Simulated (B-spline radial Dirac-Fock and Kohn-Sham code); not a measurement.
## Binding energies of Np²⁶⁺

System: the Np²⁶⁺ ion, configuration [Kr] 4d10 4f14 5s2 5p5; nuclear rms radius 5.7436 fm (A = 237).

Input of the calculation (task.json; shells as n, l, electrons):

```json
{"items": [{
  "Z": 93,
  "q": 26,
  "cfg": [[1, 0, 2], [2, 0, 2], [2, 1, 6], [3, 0, 2], [3, 1, 6], [3, 2, 10], [4, 0, 2], [4, 1, 6], [4, 2, 10], [4, 3, 14], [5, 0, 2], [5, 1, 5]],
  "A": 237,
  "rrms": 5.7436,
  "do": ["binding"]
}]}
```

Command: `python xray_run.py task.json out`

These are calculated numbers from a radial atomic solver; the model is Dirac-Fock energy differences between relaxed states, corrected for Breit and QED terms. The model has no electron correlation. Energies are counted from the vacuum level. Not every subshell is listed.

All terms are in eV, carry their sign (relaxation lowers the binding energy) and add up to the binding energy; ⟨r⟩ is the mean radius of the orbital in the initial state.

| subshell | −ε (Koopmans) | relaxation | Gaunt | retardation | QED | binding energy | ⟨r⟩ (bohr) |
| --- | --- | --- | --- | --- | --- | --- | --- |
| K | 120223.8 | -91.54 | -552.29 | 53.52 | -266.12 | 119367.4 | 0.013 |
| L1 | 23287.9 | -49.71 | -67.68 | 5.29 | -44.34 | 23131.5 | 0.056 |
| L2 | 22462.8 | -55.49 | -113.73 | 10.76 | -3.68 | 22300.6 | 0.045 |
| L3 | 18417.9 | -49.32 | -71.78 | 17.15 | -5.83 | 18308.1 | 0.055 |
| M1 | 6478.0 | -23.45 | -13.73 | 1.10 | -10.46 | 6431.5 | 0.145 |
| M2 | 6104.0 | -24.98 | -22.93 | 1.81 | -1.18 | 6056.7 | 0.136 |
| M3 | 5157.9 | -21.73 | -14.07 | 3.54 | -1.57 | 5124.0 | 0.154 |
| M4 | 4570.9 | -25.27 | -10.45 | 1.06 | 0.72 | 4536.9 | 0.133 |
| M5 | 4381.3 | -24.20 | -7.43 | 1.15 | 0.25 | 4351.0 | 0.139 |
| N1 | 2181.8 | -6.32 | -3.46 | 0.31 | -2.81 | 2169.5 | 0.313 |
| N2 | 2010.8 | -6.48 | -5.71 | 0.46 | -0.26 | 1998.8 | 0.311 |
| N4 | 1483.7 | -5.47 | -2.03 | 0.20 | 0.21 | 1476.6 | 0.341 |
| N5 | 1436.4 | -5.06 | -1.30 | 0.23 | 0.10 | 1430.4 | 0.351 |
| N6 | 1079.6 | -5.87 | -0.29 | -0.03 | 0.20 | 1073.6 | 0.336 |
| N7 | 1067.2 | -5.64 | 0.05 | -0.03 | 0.15 | 1061.7 | 0.341 |
| O1 | 944.7 | -0.71 | -1.05 | 0.10 | -0.82 | 942.2 | 0.619 |
| O2,3 | 820.9 | -0.60 | -1.18 | 0.23 | -0.09 | 819.2 | 0.689 |

For the deepest level, K (1s), the Breit terms make up -0.418 % of the binding energy, QED -0.223 % and orbital relaxation -0.077 %.

Spin-orbit splittings: 2p 3992.5 eV, 3p 932.7 eV, 3d 185.9 eV, 4d 46.23 eV, 4f 11.93 eV.

Going to the tabulated ground configuration of the next ion removes an electron from O2,3 (5p), computed at 819.2 eV. NIST lists 810 ± 40 eV as the ionisation energy of this species (theoretical), -9.25 eV from the computed value, within the stated uncertainty.
